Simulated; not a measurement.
Reaction (redistribution): `B[SiH2]N=C` + `CN[SiH](F)Br` → `C=N[SiH2]NC` + `B[SiH](F)Br`

Gas-phase electronic energies from the program, PBE0-D4/def2-TZVP geometries. CCSD(T)/CBS adds triple-zeta CCSD(T) − MP2 to the extrapolated MP2 energy (def2 sets, frozen cores). DFT in def2-TZVPP. B3LYP here is the variant with VWN-RPA as its local correlation; programs differ in this. For Br outer-core shells are correlated without core-valence functions, which leaves a few kJ/mol of doubt a bond. Scalar relativity is left out up to krypton. One conformer a species, not always the lowest. Close contacts that the SMILES don't draw, and that count in the energies: Br···B 2.66 Å in `B[SiH](F)Br`.

`B[SiH2]N=C`:

```xyz
10

B    -0.954    1.360    1.260
Si   -0.426    0.445   -0.444
N     1.152   -0.299   -0.345
C     1.368   -1.527   -0.506
H    -2.015    1.911    1.316
H    -0.259    1.391    2.231
H    -0.356    1.469   -1.525
H    -1.480   -0.555   -0.827
H     2.384   -1.927   -0.418
H     0.586   -2.268   -0.741
```

`CN[SiH](F)Br`:

Cartesian coordinates in Å:
```
C 0.413 1.059 -0.862
N 0.242 0.425 0.430
Si -0.372 -1.107 0.754
F 0.581 -2.301 0.295
Br -2.241 -1.447 -0.381
H 0.030 2.082 -0.851
H 1.461 1.081 -1.178
H -0.151 0.509 -1.616
H 0.630 0.938 1.205
H -0.594 -1.239 2.204
```

`C=N[SiH2]NC`:

Z-matrix (Å, degrees):
```
Si
N 1 1.752
N 1 1.705 2 113.6
H 1 1.495 2 108.4 3 -120.0
H 1 1.482 2 106.6 3 118.7
C 2 1.257 1 122.5 3 119.3
C 3 1.447 1 123.5 2 -70.0
H 3 1.008 1 118.0 2 83.7
H 6 1.097 2 120.7 1 -179.4
H 6 1.104 2 124.0 1 0.6
H 7 1.094 3 111.0 1 -149.9
H 7 1.093 3 109.4 1 -32.0
H 7 1.097 3 113.5 1 88.0
```

`B[SiH](F)Br`:

Cartesian coordinates in Å:
```
B -0.217 0.605 -0.953
Si 0.506 -0.212 0.664
F 1.592 -1.373 0.580
Br -1.581 -1.089 0.572
H -0.850 1.611 -0.856
H -0.132 0.024 -1.990
H 0.681 0.434 1.982
```

CCSD(T)/CBS gives +4.3 kcal/mol.

Q: Another level gave +5.1 kcal/mol. Which?
A. r2SCAN/def2-TZVPP
B. PBE/def2-TZVPP
C. CCSD/def2-TZVPP
D. B3LYP-D4/def2-TZVPP

A: C. CCSD/def2-TZVPP 5.1, B3LYP-D4 3.7, PBE 1.2, r2SCAN 2.5 kcal/mol.

Largest T1 diagnostic among the species: 0.013.

In def2-TZVPP, CCSD(T) changes the Hartree–Fock value by −4.7 kcal/mol (the triples alone add −1.0 kcal/mol) and MP2 changes it by −5.2 kcal/mol. From PBE to PBE0 (25 % exact exchange), in def2-TZVPP and without D4, ΔE moves by +1.7 kcal/mol.

CCSD(T)/CBS has its own doubt, a few kJ/mol and more with outer-core shells, so smaller differences from it don't rank the levels.

Wall times of runs on species here (7 to 13 atoms): PBE0-D4/def2-TZVPP single point (4 runs), 2.6 to 4.2 s each on 2 to 4 threads; B3LYP-D4/def2-TZVPP single point (4 runs), 4.2 to 6.5 s each on 2 to 4 threads; PBE0-D4/def2-TZVP relaxation (4 runs), 25 s to 2.3 min each on 2 to 4 threads; PBE0-D4/def2-TZVP vibrational analysis (2 runs), 1.8 to 2.3 min each on 2 threads; CCSD(T)/def2-TZVPP single point (4 runs), 60 s to 4.9 min each on 2 to 4 threads. They ran on various AMD EPYC and Arm Neoverse processors. The hosts were shared with other jobs. The program was a development build.
